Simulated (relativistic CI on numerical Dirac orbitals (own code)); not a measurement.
# Inner-shell lines of Rb14+

Computed by Dirac-Coulomb-Breit CI, KLI orbitals optimised for each configuration, QED by a radiative potential, unscaled Slater integrals (own radial code, finite nucleus).

Configuration list (outside the closed core 1s2 2p6 3s2 3p6): 2s2 3d5, 2s 3d5 4p. Levels of other configurations are missing.

The table holds the strongest lines. The upper levels have an inner-shell vacancy. Auger decay, open to those above the ionisation limit, is not computed, and radiative decays to configurations outside the model are missing too. Absolute energies can be off by a few tenths of a per cent, and with unscaled integrals term splittings come out 10 to 25 % too wide, so close lines can change order. LS names give the leading component, which can be well under half, for lower levels too. Brackets number the levels in order of energy.

```
  λ (Å)                     Upper                 Lower   A (s⁻¹)  gA (s⁻¹)
5.58046    2s 3d5 4p 6P°_7/2 [41]    2s2 3d5 6S_5/2 [1]  3.46e+12  2.77e+13
5.57406  2s 3d5 4p 4K°_15/2 [122]  2s2 3d5 2I_13/2 [14]  1.48e+12  2.36e+13
5.57386   2s 3d5 4p 4H°_13/2 [75]   2s2 3d5 4G_11/2 [3]  3.20e+12  4.47e+13
5.57345    2s 3d5 4p 4F°_9/2 [79]   2s2 3d5 4G_11/2 [3]  2.39e+12  2.39e+13
5.57332   2s 3d5 4p 4H°_11/2 [82]    2s2 3d5 4G_9/2 [5]  3.20e+12  3.84e+13
5.57238   2s 3d5 4p 4F°_9/2 [106]    2s2 3d5 4D_7/2 [9]  2.52e+12  2.52e+13
5.57166    2s 3d5 4p 4H°_7/2 [86]    2s2 3d5 4G_5/2 [2]  3.38e+12  2.70e+13
5.56973   2s 3d5 4p 4G°_11/2 [93]   2s2 3d5 4G_11/2 [3]  3.46e+12  4.15e+13
 5.5697    2s 3d5 4p 4G°_9/2 [97]    2s2 3d5 4G_9/2 [5]  2.97e+12  2.97e+13
5.56655  2s 3d5 4p 2K°_15/2 [158]  2s2 3d5 2I_13/2 [14]  3.17e+12  5.07e+13
5.56506  2s 3d5 4p 2K°_13/2 [162]  2s2 3d5 2I_11/2 [13]  4.23e+12  5.92e+13
5.56338  2s 3d5 4p 4H°_13/2 [268]  2s2 3d5 2H_11/2 [23]  1.64e+12  2.30e+13
5.56314  2s 3d5 4p 2I°_13/2 [184]  2s2 3d5 2I_13/2 [14]  4.86e+12  6.81e+13
5.56248  2s 3d5 4p 2H°_11/2 [275]  2s2 3d5 2H_11/2 [23]  1.98e+12  2.38e+13
5.56241  2s 3d5 4p 2H°_11/2 [393]   2s2 3d5 2G_9/2 [32]  3.66e+12  4.39e+13
5.56237  2s 3d5 4p 2I°_11/2 [183]  2s2 3d5 2I_11/2 [13]  3.57e+12  4.29e+13
5.56161   2s 3d5 4p 2G°_9/2 [396]   2s2 3d5 2G_9/2 [32]  2.45e+12  2.45e+13
5.56036   2s 3d5 4p 2H°_9/2 [401]   2s2 3d5 2G_7/2 [33]  2.53e+12  2.53e+13
5.56035   2s 3d5 4p 2F°_7/2 [439]   2s2 3d5 2D_5/2 [36]  3.94e+12  3.15e+13
5.56015   2s 3d5 4p 2F°_5/2 [442]   2s2 3d5 2D_3/2 [37]  3.83e+12  2.30e+13
```

Time and hardware: the calculation behind this needed 0.37 s of wall time on one thread (processor not recorded).
